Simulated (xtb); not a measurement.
C$_{2}$H$_{6}$Te, singlet, at the geometry of the source list.

xtb was given this input:
```
$ xtb mol.xyz --gfn 1 --chrg 0 --uhf 0 --json

# file mol.xyz
9

C      1.58710000    -0.09640000     0.02730000
Te     0.06580000     0.68660000    -1.30570000
C     -1.58550000     0.10180000    -0.03050000
H      2.04770000    -0.97560000    -0.40480000
H      2.34410000     0.65480000     0.20250000
H      1.12590000    -0.36030000     0.96760000
H     -1.21530000    -0.55540000     0.74240000
H     -2.32110000    -0.42430000    -0.62090000
H     -2.04860000     0.96880000     0.42210000
```

**Question.** What does this run give for the dipole moment, partial charges in atom order, total energy, HOMO-LUMO gap?

**Answer.** 
| Item | Result |
|---|---|
| dipole moment | 0.28 D |
| partial charges in atom order | C1 -0.11, Te2 0.06, C3 -0.11, H4 0.02, H5 0.03, H6 0.03, H7 0.03, H8 0.02, H9 0.02 |
| total energy | -11.2227 Eh |
| HOMO-LUMO gap | 3.72 eV |
